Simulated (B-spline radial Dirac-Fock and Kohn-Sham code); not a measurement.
Photoemission from No³⁺ at 3330 eV, detector at θ = 54.7°, φ = 0°

System: No³⁺ in the configuration [Rn] 5f13. Level of theory: Dirac-Hartree-Slater photoionisation with a Latter tail; cross sections with all multipoles, angular parameters from the dipole term and its interference with E2; an atomic code on a B-spline grid. Thresholds are orbital energies of the model. For linearly polarised light dσ/dΩ = σ/(4π) [1 + β P₂(cos θ) + (δ + γ cos²θ) sin θ cos φ], with θ from the polarisation vector and φ the angle between the beam and the projection of the electron momentum on the plane normal to the polarisation. The dipole factor is 1 + βP₂ and the non-dipole term is the rest of the bracket. Open shells are filled statistically over j.

The run's input, task.json:

```json
{"items": [{
  "Z": 102,
  "q": 3,
  "cfg": [[1, 0, 2], [2, 0, 2], [2, 1, 6], [3, 0, 2], [3, 1, 6], [3, 2, 10], [4, 0, 2], [4, 1, 6], [4, 2, 10], [4, 3, 14], [5, 0, 2], [5, 1, 6], [5, 2, 10], [5, 3, 13], [6, 0, 2], [6, 1, 6]],
  "A": 259,
  "rrms": 5.8989,
  "do": "xps",
  "hv": [60, 85.1, 95.6, 116.0, 150, 195.0, 247.0, 251.0, 289.0, 295.0, 361.0, 387.0, 401.0, 416.0, 758.0, 1000, 1160.0, 1180.0, 1253.6, 1486.9, 2460.0, 3270.0, 3330.0, 3840.0, 4000, 5770.0, 7660.0, 8020.0, 9251.7, 12000]
}]}
```

Launch: `python xray2_run.py task.json out`

```tsv
subshell	threshold (eV)	σ (kb)	β	γ	δ	dipole factor	non-dipole term	dσ/dΩ (kb/sr)
4s	2105.0	9.96	1.35	1.12	0.005	1.001	+0.310	1.04
4p1/2	1910.4	10.6	1.25	0.94	0.015	1.001	+0.269	1.07
4p3/2	1482.9	40.5	1.26	0.32	0.005	1.001	+0.090	3.51
4d3/2	1173.3	54.0	1.09	-0.06	0.013	1.001	-0.005	4.28
4d5/2	1097.9	76.2	1.30	-0.07	0.013	1.001	-0.008	6.02
4f5/2	688.6	51.1	1.08	0.33	0.113	1.001	+0.181	4.80
4f7/2	667.2	63.2	1.07	0.36	0.113	1.001	+0.191	5.99
5s	516.8	3.49	1.49	0.78	-0.002	1.001	+0.210	0.336
5p1/2	434.3	3.68	1.58	0.52	-0.024	1.001	+0.122	0.328
5p3/2	320.8	11.3	1.47	0.14	-0.009	1.001	+0.031	0.930
5d3/2	199.1	11.8	1.29	-0.04	0.017	1.001	+0.002	0.939
5d5/2	182.3	16.2	1.42	-0.02	0.015	1.001	+0.007	1.30
5f5/2	46.22	5.69	1.14	0.41	0.105	1.001	+0.197	0.542
5f7/2	43.52	6.87	1.11	0.44	0.106	1.001	+0.207	0.660
6s	100.8	0.767	1.51	0.70	-0.003	1.001	+0.189	0.0726
6p1/2	75.06	0.690	1.62	0.43	-0.025	1.001	+0.098	0.0604
6p3/2	56.20	1.78	1.50	0.11	-0.010	1.001	+0.023	0.145
```

Values without a named source are computed, but for edge energies of neutral atoms, which are taken from tables.
